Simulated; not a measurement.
**Nudged elastic band run: SiH₁₀C₁₆**

The input (input.yaml):

```yaml
crystal:
  lattice:
    - [5.048742, 0.0, 0.0]
    - [2.524371, 4.372339, 0.0]
    - [0.0, 0.0, 17.776426]
  atoms:
    - { symbol: H, position: [0.1666667, 0.1666667, 0.0562543] }
    - { symbol: H, position: [0.6666667, 0.1666667, 0.0562543] }
    - { symbol: H, position: [0.1666667, 0.6666667, 0.0562543] }
    - { symbol: H, position: [0.6666667, 0.6666667, 0.0562543] }
    - { symbol: C, position: [0.1666667, 0.1666667, 0.118134] }
    - { symbol: C, position: [0.6666667, 0.1666667, 0.118134] }
    - { symbol: C, position: [0.1666667, 0.6666667, 0.118134] }
    - { symbol: C, position: [0.6666667, 0.6666667, 0.118134] }
    - { symbol: C, position: [-0.1666667, 0.3333333, 0.147121] }
    - { symbol: C, position: [0.3333333, 0.3333333, 0.147121] }
    - { symbol: C, position: [-0.1666667, 0.8333333, 0.147121] }
    - { symbol: C, position: [0.3333333, 0.8333333, 0.147121] }
    - { symbol: C, position: [-0.16621141, 0.33290246, 0.23453761] }
    - { symbol: C, position: [0.33336008, 0.33323224, 0.23393341] }
    - { symbol: C, position: [-0.16677801, 0.83363818, 0.23452942] }
    - { symbol: C, position: [0.33307126, 0.83312183, 0.23453845] }
    - { symbol: C, position: [5.13e-05, -0.00018247, 0.26485047] }
    - { symbol: C, position: [0.4998284, -0.00073909, 0.26121729] }
    - { symbol: C, position: [-0.00061554, 0.5007324, 0.26118764] }
    - { symbol: C, position: [0.50086182, 0.49971045, 0.26119478] }
    - { symbol: H, position: [0.49922475, -0.00067659, 0.32319954] }
    - { symbol: H, position: [-0.00066402, 0.5012787, 0.32316543] }
    - { symbol: H, position: [0.50144327, 0.49920075, 0.32317414] }
    - { symbol: Si, position: [0.99980991, 0.00060675, 0.37629069] }
    - { symbol: H, position: [1.18755716, -0.31029862, 0.4096995] }
    - { symbol: H, position: [1.12297103, 0.18854865, 0.40961629] }
    - { symbol: H, position: [0.68865134, 0.12409092, 0.40963365] }
basis:
  ecutwfc: 420.0
kpoints:
  mp_grid: { grid: [3, 3, 1] }
hamiltonian:
  xc: pbe
  pseudopotentials: { kind: paw, paw: { folder: soft_1 } }
scf:
  occupations: { method: gaussian, width: 0.02 }
  lower_state_search: "off"
neb:
  images: 5
  f_tol: 0.05
  initial_path: idpp
  max_iterations: 80
  spring: 10.0
  constraints: [{ sites: [0, 1, 2, 3, 4, 5, 6, 7, 8, 9, 10, 11] }]
  final_atoms:
    - { symbol: H, position: [0.16666668, 0.16666667, 0.05625428] }
    - { symbol: H, position: [0.66666673, 0.16666667, 0.05625428] }
    - { symbol: H, position: [0.16666669, 0.6666667, 0.05625428] }
    - { symbol: H, position: [0.66666673, 0.6666667, 0.05625428] }
    - { symbol: C, position: [0.16666668, 0.16666667, 0.11813398] }
    - { symbol: C, position: [0.66666673, 0.16666667, 0.11813398] }
    - { symbol: C, position: [0.16666669, 0.6666667, 0.11813398] }
    - { symbol: C, position: [0.66666673, 0.6666667, 0.11813398] }
    - { symbol: C, position: [-0.16666667, 0.33333335, 0.14712097] }
    - { symbol: C, position: [0.33333337, 0.33333335, 0.14712097] }
    - { symbol: C, position: [-0.16666666, 0.83333337, 0.14712097] }
    - { symbol: C, position: [0.33333338, 0.83333337, 0.14712097] }
    - { symbol: C, position: [-0.16716214, 0.33301175, 0.23461373] }
    - { symbol: C, position: [0.33415494, 0.33282131, 0.23447505] }
    - { symbol: C, position: [-0.16708222, 0.83417105, 0.23471617] }
    - { symbol: C, position: [0.33333237, 0.83338879, 0.23436878] }
    - { symbol: C, position: [0.0004493, -3.655e-05, 0.26206899] }
    - { symbol: C, position: [0.49972399, -0.00013039, 0.26212304] }
    - { symbol: C, position: [0.00016348, 0.49988239, 0.26062182] }
    - { symbol: C, position: [0.49950607, 0.50040902, 0.26202394] }
    - { symbol: H, position: [0.49901322, 0.00109363, 0.32441715] }
    - { symbol: H, position: [0.00498654, 0.49543089, 0.32491126] }
    - { symbol: H, position: [0.49970373, 0.49981149, 0.32429151] }
    - { symbol: Si, position: [1.03126232, 0.47330168, 0.43984728] }
    - { symbol: H, position: [1.00009493, 1.00001422, 0.32432182] }
    - { symbol: H, position: [0.92117629, 0.81729826, 0.43568952] }
    - { symbol: H, position: [0.69940767, 0.53885085, 0.43632922] }
  order_check: true
```

Launched with:

```bash
$ dft run input.yaml --threads 2 --pin off --max-ram 5120MiB --backend cpu --events-out ev --progress --plain --runs-dir out
```

Output, in part (warnings, iteration lines):

```
NEB end point (image 0): max|allowed force component| = 1.813e-2 eV/Å (the criterion of neb.relax_end_points is 1.000e-2)
NEB iter   1: max|band force component| = 3.357e0 eV/Å  barrier→ = 6.6949 eV  barrier← = 5.2816 eV  Δτ_max = 0.2000 Å  (75 SCF iters)
NEB iter   2: max|band force component| = 1.670e0 eV/Å  barrier→ = 5.5329 eV  barrier← = 4.1195 eV  Δτ_max = 0.2000 Å  (49 SCF iters)
NEB iter   3: max|band force component| = 2.515e0 eV/Å  barrier→ = 4.9264 eV  barrier← = 3.5130 eV  Δτ_max = 0.1040 Å  (44 SCF iters)
NEB iter   4: max|band force component| = 9.856e-1 eV/Å  barrier→ = 4.7617 eV  barrier← = 3.3483 eV  Δτ_max = 0.2000 Å  (43 SCF iters)
NEB iter   5: max|band force component| = 1.641e0 eV/Å  barrier→ = 4.7122 eV  barrier← = 3.2989 eV  Δτ_max = 0.1022 Å  (43 SCF iters)
NEB iter   6: max|band force component| = 7.207e-1 eV/Å  barrier→ = 4.6661 eV  barrier← = 3.2527 eV  Δτ_max = 0.2000 Å  (46 SCF iters)
NEB iter   7: max|band force component| = 1.082e0 eV/Å  barrier→ = 4.5877 eV  barrier← = 3.1743 eV  Δτ_max = 0.1010 Å  (47 SCF iters)
NEB iter   8: max|band force component| = 4.110e-1 eV/Å  barrier→ = 4.5382 eV  barrier← = 3.1248 eV  CI = image 4  Δτ_max = 0.1005 Å  (42 SCF iters)
[... lines left out ...]
Error: NEB band did not converge after 80 iterations, 1 of which met `neb.f_tol` and sent the band, or an image, back on the path (`neb.climbing`): max|band force component| = 5.07e0 eV/Å (threshold 5.0e-2); raise `neb.max_iterations` in a new run, which can start from the last band evaluated …
```

It did not converge within its limit. The band force fell under the threshold earlier too, but the program's further tests of the path sent the band on. The band didn't meet its force threshold, so its energies are provisional: the largest band force was still 5.07 eV/Å, and over the last iterations the top moved between 4.25 and 4.86 eV. Neighbouring images lie up to 4.6 Å apart, so the band is torn or far too coarse. Inner images lie below an end point, which means an intermediate or an end that isn't the lowest structure nearby. Limits of this set-up: thin slab, slab without dipole correction.

Final band (atoms are numbered from 1 in the order of the input):

```tsv
image	path coordinate (Å)	energy (eV)	C17–Si24 (Å)	Si24–H25 (Å)	C17–H25 (Å)
0	0.00	0.00	1.98	1.49	2.91
1	2.11	-0.06	1.98	1.49	2.92
2	4.21	2.02	2.27	1.54	3.45
3	6.32	2.92	2.25	2.54	4.15
4	9.23	4.25	3.11	1.57	2.62
5	12.78	2.46	4.60	3.69	1.03
6	17.43	1.41	4.01	3.21	1.11
```

Time of the run: 40 min on 2 threads of Arm Neoverse V2 (shared host), peak memory 1.2 GiB.
